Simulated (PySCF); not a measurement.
Compound: C4H5F3OS.
Numbering: `[F:1][C:2]([F:3])([F:4])[O:5][C@H:6]1[CH2:7][CH2:8][S:9]1` (hydrogens: H10 on C6; H11, H12 on C7; H13, H14 on C8)

Structure used (GFN2-xTB), in Å, numbered top down from 1:
```
atom  x, y, z in Å
F1    -2.9432    1.6683    0.0644
C2    -2.2560    0.5646    0.3226
F3    -2.4927    0.2363    1.5993
F4    -2.8114   -0.4240   -0.4058
O5    -0.9814    0.7642    0.0362
C6    -0.0990   -0.3325    0.2515
C7     1.2564   -0.0720   -0.4005
C8     2.1030   -0.2775    0.8573
S9     0.6248   -0.4242    1.9334
H10   -0.5929   -1.2677   -0.0244
H11    1.2936    0.9533   -0.7640
H12    1.4871   -0.7498   -1.2203
H13    2.7337    0.5604    1.1400
H14    2.6774   -1.2000    0.8682
```

Computed with TDDFT B3LYP/def2-SVPD, vertical, gas phase, core orbitals frozen in the response in PySCF 2.14.0, density-fitted response routines.

Kohn–Sham orbitals with the atoms that hold most of them (Löwdin shares over 4%, at most four atoms; ? is withheld):

```
orbital  ε (eV)                            atoms
 HOMO-3  -10.57   O5 23%, C7 23%, C8 19%, C6 11%
 HOMO-2   -9.50   O5 24%, S9 24%, C8 18%, C6 12%
 HOMO-1   -8.55                                ?
   HOMO   -6.83                                ?
   LUMO   -0.71    S9 54%, C8 14%, C6 13%, C7 4%
 LUMO+1    0.15  S9 21%, C7 15%, H12 13%, C8 10%
 LUMO+2    0.44   S9 48%, C8 12%, C6 10%, H13 4%
```

Give the leading atoms of the HOMO-1.

S9 (bonded to 2 C) 45%; C6 (bonded to C, O, S and H) 13%; O5 (bonded to 2 C) 12%; C7 (bonded to 2 C and 2 H) 12%. By element: sulfur 45%, carbon 25% or more, oxygen 12%.

Give the leading atoms of the HOMO.

S9 (bonded to 2 C) 71%; C8 (bonded to C, S and 2 H) 10%; C6 (bonded to C, O, S and H) 8%. By element: sulfur 71%, carbon 18% or more.

How does S1 compare with the orbital gap of 6.12 eV?

S1 is at 4.74 eV (f = 0.0002), 1.39 eV below the gap, made of HOMO→LUMO (98%). 

One configuration dominates each of S1, S2 and S5. Which, and how do the shares of the two leading atoms of either orbital change from the occupied to the empty one?

- S1 (4.74 eV, f 0.0002), HOMO→LUMO (98%): S9 71% → 54%, C8 10% → 14%
- S2 (6.10 eV, f 0.020), HOMO→LUMO+1 (92%): S9 71% → 21%, C8 10% → 10%, C7 at most 4% → 15%
- S5 (6.82 eV, f 0.044), HOMO-1→LUMO (90%): S9 45% → 54%, C6 13% → 13%, C8 at most 12% → 14%

Löwdin shares depend on the basis, the more so with diffuse functions.

On one thread of an Intel Xeon Platinum 8488C, on a shared host, this took 63 s wall (grids of density and orbitals included) and 0.95 GiB of memory at its peak.

One conformer stands for the species.
